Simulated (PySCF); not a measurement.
From one molecule to another.

First species: C6H7OP.
Z-matrix (Å and degrees, GFN2-xTB geometry), rows numbered from 1:
```
C 
C   1  1.4871
P   2  1.6760  1  133.75
C   3  1.8055  2  107.57  1     0.47
C   4  1.3767  3  124.56  2  -175.05
C   5  1.4092  4  106.54  3  -178.49
C   6  1.3621  5  105.77  4     0.19
O   7  1.3398  6  110.94  5    -0.05
H   1  1.0835  2  112.66  3     3.87
H   1  1.0915  2  109.53  3   125.37
H   1  1.0920  2  109.57  3  -117.31
H   2  1.0863  1  113.81  3   179.91
H   5  1.0712  4  125.92  3     1.62
H   6  1.0708  5  127.34  4  -179.96
H   7  1.0727  6  131.99  5   179.96
```

Second species: C6H4ClNS.
SMILES: `ClCC#CC1=NC=CS1`

Levels: B3LYP/def2-SVPD for dipole moment, HOMO energy, LUMO energy, HOMO–LUMO gap, static isotropic polarisability and electronic spatial extent ⟨r²⟩ about the centre of nuclear charge; TDDFT B3LYP/def2-SVPD for lowest singlet excitation; TDA B3LYP/def2-SVPD for lowest triplet excitation (Tamm–Dancoff); GFN2-xTB for rotational constant A and rotational constant C. Geometries: GFN2-xTB. Each species is one conformer at its optimised geometry, gas phase, non-relativistic unless stated. Electronic properties by PySCF.

The conformers computed, where there is a choice (atom-mapped SMILES and torsion angles):
- `[CH3:1]/[CH:2]=[P:3]\[c:4]1[cH:5][cH:6][cH:7][o:8]1`: C2–P3–C4–C5 -175°

Problem. Which has the higher HOMO–LUMO gap?

Solution. The second: 4.81 eV against 4.33 eV, a difference of 0.48 eV.

Problem. Which has the higher ⟨r²⟩?

Solution. The second: 2429 bohr² against 1195 bohr², a difference of 1234 bohr².

Problem. Which has the higher rotational constant A?

Solution. The second: 3.735 GHz against 3.682 GHz, a difference of 0.053 GHz.

Problem. Which has the higher HOMO energy?

Solution. The first: -6.06 eV against -6.81 eV, a difference of 0.75 eV.

Problem. Which has the higher S1 energy?

Solution. The second: 4.41 eV against 4.22 eV, a difference of 0.19 eV.

Problem. Which of the two has the higher rotational constant C, and by how much?

Solution. The first: 0.950 GHz against 0.415 GHz, a difference of 0.535 GHz.

Problem. Which of the two has the higher LUMO energy, and by how much?

Solution. The first: -1.73 eV against -2.00 eV, a difference of 0.27 eV.

Problem. Which has the higher static isotropic polarisability?

Solution. The second: 118.9 au against 104.9 au, a difference of 14.0 au.

On the first: No computed singlet falls in the visible range (750 to 380 nm, 1.65 to 3.26 eV); S1 lies 0.96 eV above its blue end. The principal polarisabilities are 63.8, 102.5 and 148.5 au; their mean is the isotropic value. GFN2-xTB frequencies show an imaginary mode (45i cm⁻¹), so this geometry is no minimum at that level.

On the second: A dipole of 1.58 D is allowed in C1, and pure rotational transitions are dipole-allowed. The polarisability is 17.62 Å³ as a volume (1 au = 0.148185 Å³), or 1.49 au for each of the 80 electrons.

Run times: of two timed runs behind this (TDDFT B3LYP/def2-SVPD; inputs of 13 to 15 atoms), the shorter needed 47 s of wall time and the longer 80 s, on one thread of Arm Neoverse N1 or Arm Neoverse V1. The hosts were shared with other jobs.
